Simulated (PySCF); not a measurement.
Species: `C=CS[SiH2]S`. The columns A, B, C and D hold Mulliken, IAO, Hirshfeld and ESP-fitted charges (e) of one PBE0/pcSseg-1 density (PySCF), in a shuffled order. Coordinates in Å (GFN2-xTB); the density's dipole moment is (-1.59, -0.22, 0.07) D.

| atom | x | y | z | A | B | C | D |
| --- | --- | --- | --- | --- | --- | --- | --- |
| C1 | -2.162 | 0.741 | -0.938 | -0.108 | -0.461 | -0.324 | -0.131 |
| C2 | -1.269 | 0.308 | -0.068 | -0.059 | -0.051 | -0.243 | -0.346 |
| S3 | 0.451 | 0.651 | -0.222 | -0.067 | -0.256 | -0.117 | -0.194 |
| Si4 | 1.235 | -0.761 | 1.195 | +0.298 | +0.344 | +0.642 | +0.560 |
| S5 | 3.352 | -0.480 | 1.236 | -0.134 | -0.342 | -0.306 | -0.387 |
| H6 | -3.210 | 0.532 | -0.810 | +0.055 | +0.185 | +0.163 | +0.129 |
| H7 | -1.875 | 1.317 | -1.801 | +0.050 | +0.249 | +0.159 | +0.127 |
| H8 | -1.535 | -0.269 | 0.804 | +0.050 | +0.162 | +0.151 | +0.156 |
| H9 | 0.676 | -0.471 | 2.507 | -0.073 | -0.036 | -0.123 | -0.048 |
| H10 | 0.942 | -2.113 | 0.745 | -0.072 | -0.028 | -0.120 | -0.038 |
| H11 | 3.400 | 0.549 | 0.405 | +0.062 | +0.234 | +0.116 | +0.172 |

Which column most likely holds the ESP-fitted charges?

B. Σ q r misses the density's dipole by 0.12 D (B), 0.75 D (D), 1.06 D (C), 1.34 D (A). Charges fitted to the outside potential are the only set here that is tied to the molecule's multipoles.

And the Hirshfeld charges?

A. The mean sizes are 0.093 e (A), 0.208 e (D), 0.214 e (B), 0.224 e (C), and Hirshfeld charges are commonly the smallest of these schemes.

As computed, A = Hirshfeld, B = ESP-fitted, C = IAO, D = Mulliken. Hydrogens on carbon: Hirshfeld +0.05 to +0.05, ESP-fitted +0.16 to +0.25, IAO +0.15 to +0.16, Mulliken +0.13 to +0.16 e.

The ESP scheme is a least-squares fit of atom-centred charges to the potential on four shells outside the van der Waals surface, with the total charge fixed. The Mulliken scheme counts on each atom the diagonal of the density matrix times the overlap matrix over that atom's basis functions.

One conformer (not necessarily the lowest) at the GFN2-xTB geometry, without solvent, vibrations or thermal averaging.

Conformer computed: `[CH2:1]=[CH:2][S:3][SiH2:4][SH:5]`: C1–C2–S3–Si4 -166°, C2–S3–Si4–S5 -178°, H–S5–Si4–S3 4°.

The PBE0/pcSseg-1 NMR shielding run behind this (11 atoms in its input) took 23 s of wall time on one thread of Arm Neoverse N1, with a peak memory of 0.67 GiB. The host was shared with other jobs.
